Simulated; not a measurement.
Mulliken charges of C2H3FGeO (`F[C]1=C[O][GeH2]1`) from ωB97M-V/def2-TZVPP (PBE0-D4/def2-TZVP geometry).

| atom | x (Å) | y (Å) | z (Å) | charge (e) |
| --- | --- | --- | --- | --- |
| F1 | -0.700 | 0.459 | 2.138 | -0.189 |
| C2 | -0.201 | 0.223 | 0.931 | -0.045 |
| C3 | 1.038 | 0.411 | 0.461 | 0.167 |
| O4 | 1.103 | 0.025 | -0.857 | -0.440 |
| Ge5 | -0.692 | -0.443 | -0.815 | 0.338 |
| H6 | 1.939 | 0.796 | 0.928 | 0.118 |
| H7 | -0.881 | -1.945 | -1.060 | 0.026 |
| H8 | -1.514 | 0.416 | -1.783 | 0.026 |

**Question.** By hand: the dipole of these point charges (1 e Å = 4.8032 D).

**Answer.** Σ q r = (-0.238, -0.135, -0.232) e Å, of length 0.359 e Å = 1.72 D.

**Question.** How does the dipole of the full density compare? (Best estimate.)

**Answer.** The calculation gave: (-0.237, -0.112, -0.159) e Å, 1.47 D; the point charges give 1.17 times that, at 10° from its direction.

Point charges leave out the atoms' own dipoles, such as those of lone pairs, and Mulliken's split depends on the basis, so the two needn't agree.

Wall-clock times of runs on this molecule (8 atoms): PBE0-D4/def2-TZVPP single point, 2.6 s; wB97M-V/def2-TZVPP single point, 10 s; PBE0-D4/def2-TZVP relaxation, 27 s. They ran on 4 threads of Arm Neoverse V1. The hosts were shared with other jobs. The program was a development build.
